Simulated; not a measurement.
Co(trop)3 (C₂₁H₁₅CoO₆). Total charge 0; singlet. Geometry r2SCAN-D4/def2-SVP, basis def2-TZVP.

| run | HOMO (eV) | LUMO (eV) |
| --- | --- | --- |
| A | -6.04 | -1.78 |
| B | -4.74 | -2.75 |
| C | -5.06 | -2.48 |
| D | -7.13 | -0.77 |
| E | -7.93 | 0.11 |

Single mean-field runs in def2-TZVP are fitted with def2-universal-jkfit.

Task: The runs used CAM-B3LYP, PBE, PBE0, r2SCAN, ωB97M-V. Estimate which is which.

Result: A PBE0 (25 % exact exchange); B PBE (0 % exact exchange); C r2SCAN (0 % exact exchange); D CAM-B3LYP (range-separated); E ωB97M-V (range-separated). Exact exchange lowers occupied and raises empty levels; among semilocal functionals meta-GGAs tend to open the gap a little, and such runs are hard to tell apart. The gap grows from 2.00 eV (PBE) to 8.04 eV (ωB97M-V). The restricted singlet is unstable towards broken spin symmetry in Hartree–Fock (as tested in another run); at PBE0-D4/def2-TZVP, PBE-D4/def2-TZVP, r2SCAN-D4/def2-TZVP, CAM-B3LYP-D4/def2-TZVP and others this wasn't settled.

Timing: 5 timed runs behind this (inputs of 43 atoms) took 9 to 12 s of wall time each (median 11 s), on one NVIDIA H100 GPU, with 4 threads of AMD EPYC 7R13. The hosts and some GPUs were shared, and the program was a development build.
